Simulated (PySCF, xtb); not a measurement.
C3H8AlN, SMILES C=[CH][Al]([CH3])[NH2].

GFN2-xTB in xtb at its own geometry gives an orbital gap of 3.77 eV and a dipole moment of 0.78 D.

The structure is a stationary point at B3LYP-D3(BJ)/def2-SVP. The structure was generated by enumeration; whether it is a known compound was not checked. One conformer was computed; it need not be the lowest.

Task: What does PBE/def2-TZVP in PySCF give? (Estimate from the structure and the level; the computed values follow.)

Result: gap 4.17 eV (levels -5.79 and -1.62 eV), dipole 0.69 D.
